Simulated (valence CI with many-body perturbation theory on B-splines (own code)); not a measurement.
Results of a calculation; reference values are marked as such.
Bk LXXVII: what the settings do

Method: relativistic CI+MBPT: three valence electrons over a frozen Dirac-Fock core [Ar], a basis of 6 s, 6 p, 5 d, 5 f, 1 g functions for each j, with the one-electron correlation potential Σ1 (screened to all orders), the two-electron term Σ2, the three-electron term Σ3, Breit, model QED; selected single and double excitations, second order for the rest, scaled by the run's own slope (own B-spline code, finite nucleus).

The last digits are not significant, and no measured levels were compared; by estimate large intervals hold to a few tenths of a per cent, small ones and those within an open d or f shell to about a per cent. Only levels of the ground parity were solved; by the run's estimate the other parity begins above the list, which can be wrong where configurations are misplaced.

The reference run has the lowest level (3d3/2^3) J=3/2 and an ionisation energy of 10073.1 eV. Its largest variational space holds 2003 state functions.

Levels are named by their leading jj configuration (3d3/2^4 stands for four electrons in 3d with j = 3/2), which in mixed levels can hold well under half, so a name can repeat and another be missing. Letters in brackets count levels of one name in rising energy.

Changed runs:
A. core polarisation of operators on → off
B. size limit of the variational space 10000 → 1500; highest l in the core sums 6 → 7; second order for the rest on → off
C. size limit of the variational space 10000 → 1500; second order for the rest on → off; core polarisation of operators on → off
D. start configuration 3d3 → 3s3 (bad on purpose)

Excitation energies of the reference run in cm⁻¹, and shifts in cm⁻¹:

```tsv
Level	Reference	A	B	C
(3d3/2^2 3d5/2) J=5/2 [a]	2024480	0	+3.1	+7.8
(3d3/2^2 3d5/2) J=3/2	2092170	0	-2.0	+2.6
(3d3/2^2 3d5/2) J=9/2	2118650	0	-4.9	-0.4
(3d3/2^2 3d5/2) J=7/2	2135550	0	-0.3	+4.3
(3d3/2^2 3d5/2) J=1/2	2153430	0	-5.1	-0.5
(3d3/2^2 3d5/2) J=5/2 [b]	2442710	0	+1.2	+5.6
Ionisation energy (eV)	10073.1	0	-0.018	-0.0001
```

No effect on these energies: A.

Run D: It gave no result: a shell was given more electrons than it holds. The program said: "a valence shell holds more than 4l+2 electrons".

Cost: 3 of the runs behind this took 13 to 16 s of wall time each, on one thread of Arm Neoverse V1. The hosts were shared, so the times are rough.
